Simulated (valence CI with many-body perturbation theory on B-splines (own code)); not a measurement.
**Ra²⁴⁺: what the settings do**

Calculated by relativistic CI+MBPT: four valence electrons over a frozen Dirac-Fock core [Kr] 4d10 4f14, radial functions for each j: 6 s, 6 p, 5 d, 3 f, 1 g, with the one-electron correlation potential Σ1, the two-electron term Σ2, the three-electron term Σ3, Breit, model QED; selected CI, second order for the rest, scaled by the run's own slope (own B-spline code, finite nucleus).

No measured levels were compared; by estimate levels hold to about 250 cm⁻¹ or 0.2 % of their energy and the worst to 1 %, as in measured heavy ions of charge 2 to 7. The list stops below the first excitations out of the core.

The reference run has the lowest level (5s^2 5p1/2^2) J=0 and an ionisation energy of 720.599 eV. Its largest variational space holds 5970 state functions.

Levels are named by their leading jj configuration (3d3/2^4 stands for four electrons in 3d with j = 3/2), which in mixed levels can hold well under half, so a name can repeat and another be missing.

Changed runs:
A. highest l with Σ1, explicit Σ2 and valence Breit (higher l get mean screening factors) 3 → 1
B. selection threshold (hartree) 2e-08 → 1e-06; scale of Σ1 1 → 0; scale of Σ2 1 → 0; three-electron term on → off
C. box radius (bohr) 5.9731 → 3.81
D. correlating orbitals by l 3 3 3 2 1 → 2 2 1 1 0; natural orbitals for correlation on → off (bad on purpose)

Excitation energies of the reference run in cm⁻¹, and shifts in cm⁻¹:

```json
{"Level": "(5s^2 5p1/2 5p3/2) J=1", "Reference": "384330", "A": "+180", "B": "-8062", "C": "+1.4", "D": "-356"}
{"Level": "(5s^2 5p1/2 5p3/2) J=2", "Reference": "403519", "A": "+191", "B": "-7387", "C": "+1.4", "D": "-12"}
{"Level": "(5s^2 5p3/2^2) J=2", "Reference": "802940", "A": "+255", "B": "-15057", "C": "+2.7", "D": "-229"}
{"Level": "(5s^2 5p3/2^2) J=0", "Reference": "844710", "A": "-36", "B": "-13501", "C": "+2.5", "D": "+266"}
{"Level": "(5s 5p1/2^2 5p3/2) J=2", "Reference": "848013", "A": "-39", "B": "-11791", "C": "+1.6", "D": "-368"}
{"Level": "(5s 5p1/2^2 5p3/2) J=1", "Reference": "910858", "A": "-243", "B": "-5282", "C": "+1.5", "D": "+131"}
{"Level": "Ionisation energy (eV)", "Reference": "720.599", "A": "-0.010", "B": "-3.431", "C": "+0.0013", "D": "-0.111"}
```

Run times: 5 timed runs behind this needed 28 to 45 s of wall time each (median 40 s), on one thread of Intel Xeon 6975P-C (Granite Rapids). The hosts were shared with other jobs.
